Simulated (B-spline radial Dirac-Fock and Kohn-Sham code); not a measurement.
## EELS cross sections of the At N6 edge

System: atomic astatine, configuration [Xe] 4f14 5d10 6s2 6p5. Model: the first Born approximation with generalised oscillator strengths from a Dirac-Hartree-Slater potential (longitudinal and transverse terms; continuum final states only, so no white lines or fine structure). Program: a B-spline atomic structure program. The edge is taken at 210.0 eV (tabulated value).

Input file task.json (cfg lists n, l and occupation; rrms is the nuclear radius in fm):

```json
{"items": [{
  "Z": 85,
  "q": 0,
  "cfg": [[1, 0, 2], [2, 0, 2], [2, 1, 6], [3, 0, 2], [3, 1, 6], [3, 2, 10], [4, 0, 2], [4, 1, 6], [4, 2, 10], [4, 3, 14], [5, 0, 2], [5, 1, 6], [5, 2, 10], [6, 0, 2], [6, 1, 5]],
  "A": 210,
  "rrms": 5.5391,
  "do": "eels",
  "beams": [[60, 10], [60, 20], [60, 50], [80, 20], [100, 5], [100, 10], [100, 50], [100, 100], [120, 100], [200, 10], [200, 100], [300, 5], [300, 20], [300, 50]],
  "edges": {"N6": 210.0}
}]}
```

Launch: `python xray2_run.py task.json out`

Partial cross sections σ(β, Δ) in barn, integrated over a window Δ above the edge and up to the collection semi-angle β, for parallel illumination:

```
E₀ (kV)  β (mrad)  Δ = 25 eV  Δ = 50 eV  Δ = 100 eV  Δ = 200 eV  Δ = 300 eV
     60        10        592       1230        4530       16700       25900
     60        20        966       2000        6780       25000       40000
     60        50       1710       3500        9960       33900       55000
     80        20        881       1820        6080       22400       36100
    100         5        329        689        2600        9540       14700
    100        10        523       1090        4010       15100       24000
    100        50       1280       2650        7490       25400       41400
    100       100       1370       2840        7860       26200       42600
    120       100       1210       2520        7010       23500       38300
    200        10        458        956        3400       13000       21000
    200       100          ?          ?           ?           ?           ?
    300         5        301        634        2410        9360       15100
    300        20        636       1320        3990       14300       23400
    300        50        734       1530        4400       15200       24800
```

Q: Give the row for 200 kV and 100 mrad.

A: 896 b for 25 eV, 1860 b for 50 eV, 5280 b for 100 eV, 17900 b for 200 eV, 29400 b for 300 eV.

Values without a named source are computed, but for edge energies of neutral atoms, which are taken from tables.
